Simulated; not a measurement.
The gradient vanishes at this geometry of [SrH3]− (point group D3h).

```xyz
4

Sr     0.0000     0.0000     0.0000
H     -1.1511     0.0000     1.9937
H     -1.1511     0.0000    -1.9937
H      2.3021     0.0000     0.0000
```
Charge -1, spin multiplicity 1.

### Question
Is this stationary point a minimum or a saddle point for PBE/def2-TZVPD with def2 ECPs, restricted? Give the evidence from the Hessian.

### Answer
Minimum. Vibrational wavenumbers (cm⁻¹): 253, 387, 387, 927, 927, 1022.
